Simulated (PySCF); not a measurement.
Isomers of CH6B2O. All species are isolated molecules in the gas phase. One relaxed conformer stands for each flexible species; it need not be the lowest. Strings in code marks are SMILES.

The LUMO from two functionals at the same geometries (B3LYP-D3(BJ)/def2-TZVP), both in PySCF: PBE-D3(BJ)/def2-TZVP and M06-2X/def2-TZVP. 

```csv
species,M06-2X/def2-TZVP (eV)
`BCBO`,-0.63
"`CBBO` (C–B–B–O torsion -95°, B–B–O–H torsion 0°)",-0.59
`BBOC`,-0.95
`BC(B)O`,-0.91
`BCOB`,-0.76
`BBCO`,-0.89
```

What does PBE-D3(BJ)/def2-TZVP give for each?


- `BCBO`: -2.51
- `CBBO` (C–B–B–O torsion -95°, B–B–O–H torsion 0°): -2.41
- `BBOC`: -2.89
- `BC(B)O`: -2.80
- `BCOB`: -2.77
- `BBCO`: -2.79
Over these rows, drawn at random from the members with no instability flagged (it was tested for open shells, ions and some series alone), PBE minus M06-2X: mean -1.91 eV, from -2.00 eV to -1.82 eV.
